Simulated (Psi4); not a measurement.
C₆H₁₄N, doublet, geometry from GFN2-xTB, atoms displaced at random by about 0.08 Å a coordinate; HF/STO-3G, gradient run with Psi4.

Here is a job for Psi4.
```
memory 2 GB

molecule mol {
0 2
  C     2.072861    0.997609    0.639822
  C     1.315020   -0.226749    0.348989
  C     2.034348   -1.133567   -0.557919
  N     0.011090    0.064531   -0.459498
  C    -1.092488    0.226261    0.123571
  C    -2.007232    1.266341   -0.182815
  C    -1.959553   -1.167370   -0.018307
  H     2.159652    1.593491   -0.248071
  H     1.355438    1.635865    1.069276
  H     2.774380    0.762460    1.007075
  H     0.833863   -0.689095    1.290903
  H     1.674068   -2.313577   -0.579591
  H     3.071486   -1.513837    0.100855
  H     2.246894   -0.736599   -1.576987
  H    -0.919008    0.286044    1.287573
  H    -2.889481    1.476785    0.353860
  H    -2.228028    1.428896   -1.442113
  H    -1.396329    2.264544   -0.134078
  H    -1.250238   -2.077059    0.459075
  H    -2.260295   -1.279901   -1.075119
  H    -3.106537   -1.096251    0.459095
symmetry c1
no_reorient
no_com
}

set basis sto-3g
set reference uhf

gradient('scf')
print_variables()
```

Write the output that Psi4 gives for this input, abridged.


```
gradient() will perform analytic gradient computation.

   => Loading Basis Set <=

    Name: STO-3G
    Role: ORBITAL
    Keyword: BASIS

         ---------------------------------------------------------
                                   SCF
               by Justin Turney, Rob Parrish, Andy Simmonett
                          and Daniel G. A. Smith
                              UHF Reference
         ---------------------------------------------------------

  ==> Geometry <==

    Molecular point group: c1
    Full point group: C1

    Geometry (in Angstrom), charge = 0, multiplicity = 2:

       Center              X                  Y                   Z               Mass
    ------------   -----------------  -----------------  -----------------  -----------------
         C            2.072861000000     0.997609000000     0.639822000000    12.000000000000
         C            1.315020000000    -0.226749000000     0.348989000000    12.000000000000
         C            2.034348000000    -1.133567000000    -0.557919000000    12.000000000000
         N            0.011090000000     0.064531000000    -0.459498000000    14.003074004430
         C           -1.092488000000     0.226261000000     0.123571000000    12.000000000000
         C           -2.007232000000     1.266341000000    -0.182815000000    12.000000000000
         C           -1.959553000000    -1.167370000000    -0.018307000000    12.000000000000
         H            2.159652000000     1.593491000000    -0.248071000000     1.007825032230
         H            1.355438000000     1.635865000000     1.069276000000     1.007825032230
         H            2.774380000000     0.762460000000     1.007075000000     1.007825032230
         H            0.833863000000    -0.689095000000     1.290903000000     1.007825032230
         H            1.674068000000    -2.313577000000    -0.579591000000     1.007825032230
         H            3.071486000000    -1.513837000000     0.100855000000     1.007825032230
         H            2.246894000000    -0.736599000000    -1.576987000000     1.007825032230
         H           -0.919008000000     0.286044000000     1.287573000000     1.007825032230
         H           -2.889481000000     1.476785000000     0.353860000000     1.007825032230
         H           -2.228028000000     1.428896000000    -1.442113000000     1.007825032230
         H           -1.396329000000     2.264544000000    -0.134078000000     1.007825032230
         H           -1.250238000000    -2.077059000000     0.459075000000     1.007825032230
         H           -2.260295000000    -1.279901000000    -1.075119000000     1.007825032230
         H           -3.106537000000    -1.096251000000     0.459095000000     1.007825032230

  Running in c1 symmetry.

  Rotational constants: A =      0.14115  B =      0.05264  C =      0.04268 [cm^-1]
  Rotational constants: A =   4231.61674  B =   1578.24573  C =   1279.57072 [MHz]
  Nuclear repulsion =  324.280093287696332

  Charge       = 0
  Multiplicity = 2
  Electrons    = 57
  Nalpha       = 29
  Nbeta        = 28

  ==> Algorithm <==

  SCF Algorithm Type is DF.
  DIIS enabled.
  MOM disabled.
  Fractional occupation disabled.
  Guess Type is SAD.
  Energy threshold   = 1.00e-08
  Density threshold  = 1.00e-08
  Integral threshold = 1.00e-12

  ==> Primary Basis <==

  Basis Set: STO-3G
    Blend: STO-3G
    Number of shells: 35
    Number of basis functions: 49
    Number of Cartesian functions: 49
    Spherical Harmonics?: true
    Max angular momentum: 1

   => Loading Basis Set <=

    Name: (STO-3G AUX)
    Role: JKFIT
    Keyword: DF_BASIS_SCF

  ==> Integral Setup <==

  SCF_SUBTYPE=INCORE selected. In-core MEM_DF algorithm will be used.
  Using in-core AOs.

  ==> MemDFJK: Density-Fitted J/K Matrices <==

    J tasked:                   Yes
    K tasked:                   Yes
    wK tasked:                   No
    Algorithm:                 Core
    Schwarz Cutoff:           1E-12
    Mask sparsity (%):       1.2495
    Fitting Condition:        1E-10

   => Auxiliary Basis Set <=

  Basis Set: (STO-3G AUX)
    Blend: DEF2-UNIVERSAL-JKFIT
    Number of shells: 259
    Number of basis functions: 779
    Number of Cartesian functions: 907
    Spherical Harmonics?: true
    Max angular momentum: 4

  Minimum eigenvalue in the overlap matrix is 1.4007498447E-01.
  Reciprocal condition number of the overlap matrix is 5.2764721617E-02.
    Using symmetric orthogonalization.

  ==> Pre-Iterations <==

  SCF Guess: Superposition of Atomic Densities via on-the-fly atomic UHF (no occupation information).

   -------------------------
    Irrep   Nso     Nmo
   -------------------------
     A         49      49
   -------------------------
    Total      49      49
   -------------------------

  ==> Iterations <==

                           Total Energy        Delta E     RMS |[F,P]|

   @DF-UHF iter SAD:  -280.00653886262904   -2.80007e+02   0.00000e+00
   @DF-UHF iter   1:  -285.85667270095576   -5.85013e+00   6.84666e-03 ADIIS/DIIS
   @DF-UHF iter   2:  -285.94634238383304   -8.96697e-02   2.78044e-03 ADIIS/DIIS
   @DF-UHF iter   3:  -285.96058151751765   -1.42391e-02   9.10533e-04 ADIIS/DIIS
   @DF-UHF iter   4:  -285.96432880483405   -3.74729e-03   2.40896e-04 ADIIS/DIIS
   @DF-UHF iter   5:  -285.96456979732579   -2.40992e-04   1.20730e-04 ADIIS/DIIS
   @DF-UHF iter   6:  -285.96464635217438   -7.65548e-05   6.99277e-05 DIIS
   @DF-UHF iter   7:  -285.96468950769173   -4.31555e-05   2.93813e-05 DIIS
   @DF-UHF iter   8:  -285.96469570072827   -6.19304e-06   1.65795e-05 DIIS
   @DF-UHF iter   9:  -285.96469864243824   -2.94171e-06   1.09627e-05 DIIS
   @DF-UHF iter  10:  -285.96470050631700   -1.86388e-06   6.88741e-06 DIIS
   @DF-UHF iter  11:  -285.96470140963390   -9.03317e-07   4.25214e-06 DIIS
   @DF-UHF iter  12:  -285.96470179407794   -3.84444e-07   2.46601e-06 DIIS
   @DF-UHF iter  13:  -285.96470190694822   -1.12870e-07   1.36545e-06 DIIS
[...]
  @DF-UHF Final Energy:  -285.96470194529445
    Total Energy =                       -285.9647019452944505
[...]

 Multipole Moments:

 ------------------------------------------------------------------------------------
     Multipole            Electronic (a.u.)      Nuclear  (a.u.)        Total (a.u.)
 ------------------------------------------------------------------------------------

 L = 1.  Multiply by 2.5417464519 to convert [e a0] to [Debye]
 Dipole X            :         -4.3496178            4.3864909            0.0368731
 Dipole Y            :          0.0985134           -0.0592750            0.0392383
 Dipole Z            :          0.6829614           -0.2356243            0.4473371
 Magnitude           :                                                    0.4505660

 ------------------------------------------------------------------------------------

         ------------------------------------------------------------
                                   SCF GRAD
                          Rob Parrish, Justin Turney,
                       Andy Simmonett, and Alex Sokolov
         ------------------------------------------------------------

  ==> Geometry <==

    Molecular point group: c1
    Full point group: C1

    Geometry (in Angstrom), charge = 0, multiplicity = 2:

       Center              X                  Y                   Z               Mass
    ------------   -----------------  -----------------  -----------------  -----------------
         C            2.072861000000     0.997609000000     0.639822000000    12.000000000000
         C            1.315020000000    -0.226749000000     0.348989000000    12.000000000000
         C            2.034348000000    -1.133567000000    -0.557919000000    12.000000000000
         N            0.011090000000     0.064531000000    -0.459498000000    14.003074004430
         C           -1.092488000000     0.226261000000     0.123571000000    12.000000000000
         C           -2.007232000000     1.266341000000    -0.182815000000    12.000000000000
         C           -1.959553000000    -1.167370000000    -0.018307000000    12.000000000000
         H            2.159652000000     1.593491000000    -0.248071000000     1.007825032230
         H            1.355438000000     1.635865000000     1.069276000000     1.007825032230
         H            2.774380000000     0.762460000000     1.007075000000     1.007825032230
         H            0.833863000000    -0.689095000000     1.290903000000     1.007825032230
         H            1.674068000000    -2.313577000000    -0.579591000000     1.007825032230
         H            3.071486000000    -1.513837000000     0.100855000000     1.007825032230
         H            2.246894000000    -0.736599000000    -1.576987000000     1.007825032230
         H           -0.919008000000     0.286044000000     1.287573000000     1.007825032230
         H           -2.889481000000     1.476785000000     0.353860000000     1.007825032230
         H           -2.228028000000     1.428896000000    -1.442113000000     1.007825032230
         H           -1.396329000000     2.264544000000    -0.134078000000     1.007825032230
         H           -1.250238000000    -2.077059000000     0.459075000000     1.007825032230
         H           -2.260295000000    -1.279901000000    -1.075119000000     1.007825032230
         H           -3.106537000000    -1.096251000000     0.459095000000     1.007825032230

  Nuclear repulsion =  324.280093287696332

  ==> Basis Set <==

  Basis Set: STO-3G
    Blend: STO-3G
    Number of shells: 35
    Number of basis functions: 49
    Number of Cartesian functions: 49
    Spherical Harmonics?: true
    Max angular momentum: 1

  ==> DFJKGrad: Density-Fitted SCF Gradients <==

    Gradient:                    1
    J tasked:                  Yes
    K tasked:                  Yes
    wK tasked:                  No
    Integrals threads:           1
    Schwarz Cutoff:          1E-12
    Fitting Condition:       1E-10

   => Auxiliary Basis Set <=

  Basis Set: (STO-3G AUX)
    Blend: DEF2-UNIVERSAL-JKFIT
    Number of shells: 259
    Number of basis functions: 779
    Number of Cartesian functions: 907
    Spherical Harmonics?: true
    Max angular momentum: 4

  -Total Gradient:
     Atom            X                  Y                   Z
    ------   -----------------  -----------------  -----------------
       1        0.412271775918    -0.163095528111     0.233586563286
       2        0.154509739419     0.035793064641    -0.002980206558
       3       -0.124193743982     0.192559524894    -0.048435164345
       4       -0.269527782123     0.004982904614     0.164814467107
       5        0.209158603056     0.109125604558    -0.265704535608
       6       -0.014229631373    -0.211967071506     0.193356147445
       7        0.028520779324     0.033931029542    -0.049863399193
       8       -0.029133766704     0.013040202172     0.019275550860
       9       -0.001132216919    -0.015890644941    -0.054547045275
      10       -0.407148587559     0.104420919402    -0.224743158594
      11       -0.045505358240    -0.008640681173     0.027885077121
      12        0.005036144480    -0.097780206000     0.014604374441
      13        0.067098926485    -0.054783301731     0.068470902362
      14        0.001785205903     0.007915411697    -0.025799161122
      15        0.018720381469    -0.000929327664     0.042614831688
      16        0.025117582809     0.018567380048    -0.021260170245
      17       -0.005370541253     0.036706739460    -0.108441465845
      18        0.031249470397     0.044376807139    -0.014614980327
      19        0.068815031151    -0.064545277978     0.044171442007
      20       -0.026414376163     0.011942230056    -0.006186478391
      21       -0.099627636094     0.004270220882     0.013796409188

  Variable Map:
  ----------------------------------------------------------------------------
[...]
  Array Variable Map:
  ----------------------------------------------------------------------------
[...]
[...]
```
